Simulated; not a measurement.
Reactions of CH$_{8}$FNOSi$_{2}$, SMILES `CO[Si](N)(F)[SiH3]`.

Calculated with an electronic-structure code (gas phase, PBE0-D4/def2-TZVP geometries, no zero-point term in ΔE). CBS: MP2 limit from def2 TZ/QZ plus the TZ coupled-cluster correction, frozen cores. This one scheme is used for every species, atoms too. DFT in def2-TZVPP. No spin–orbit coupling; open shells (•) take unrestricted orbitals. Spin–orbit coupling would lower the free atoms: a little for C, F, O, Si. For Ga outer-core shells are correlated without core-valence functions, so the limit isn't a true one: a few kJ/mol of doubt a bond, and 10 to 20 or more in all where bonds break to atoms. Scalar relativity is left out up to krypton. One conformer a species, not always the lowest.

```csv
reaction,CCSD(T)/CBS(def2) (kcal/mol)
`CO[Si](N)(F)[SiH3]` + H₂ → `CO[SiH](N)[SiH3]` + H–F,33.4
`CO[Si](N)(F)[SiH3]` → `CN([SiH2]O)[SiH2]F`,-17.0
`CO[Si](N)(F)[SiH3]` + `C=C[Si](N)(O)Cl` → `CO[Si](N)(F)Cl` + `C=C[Si](N)(O)[SiH3]`,?
`CO[Si](N)(F)[SiH3]` + CH₄ → `CO[Si](C)(N)F` + SiH₄,-3.4
`CO[Si](N)(F)[SiH3]` + `[NH2][GaH2]` → `[NH2][GaH][SiH3]` + `CO[SiH](N)F`,-7.4
`CO[Si](N)(F)[SiH3]` + `CBNC` → `CBNC[SiH3]` + `CO[SiH](N)F`,1.5
`CO[Si](N)(F)[SiH3]` → C• + F• + 8 H• + N• + O• + 2 Si•,1220.3
`CO[Si](N)(F)[SiH3]` + H₂ → `CO[SiH](N)F` + SiH₄,-7.0
`CO[Si](N)(F)[SiH3]` + H₂S → `N[Si](F)([SiH3])S` + CH₃OH,?
`CO[Si](N)(F)[SiH3]` → `CO[SiH](N)F` + `[SiH2]`,?
```

Problem. Fill in the missing values. (Estimate.)

Solution. The program gave: `CO[Si](N)(F)[SiH3]` + `C=C[Si](N)(O)Cl` → `CO[Si](N)(F)Cl` + `C=C[Si](N)(O)[SiH3]`: +0.6 kcal/mol; `CO[Si](N)(F)[SiH3]` + H₂S → `N[Si](F)([SiH3])S` + CH₃OH: +11.4 kcal/mol; `CO[Si](N)(F)[SiH3]` → `CO[SiH](N)F` + `[SiH2]`: +54.1 kcal/mol.

Largest T1 diagnostic: 0.015, for `[NH2][GaH][SiH3]`.

Wall-clock times of runs on species here (2 to 15 atoms): PBE0-D4/def2-TZVPP single point (20 runs), 0.05 to 6.5 s each on 2 to 4 threads, plus one NVIDIA H100 GPU for 6 of the runs; PBE0-D4/def2-TZVP relaxation (20 runs), 0.15 to 56 s each on 2 to 4 threads, plus one NVIDIA H100 GPU for 6 of the runs. They ran on various AMD EPYC, Arm Neoverse and Intel Xeon processors (where recorded). Some hosts and some GPUs were shared, and the program was a development build.
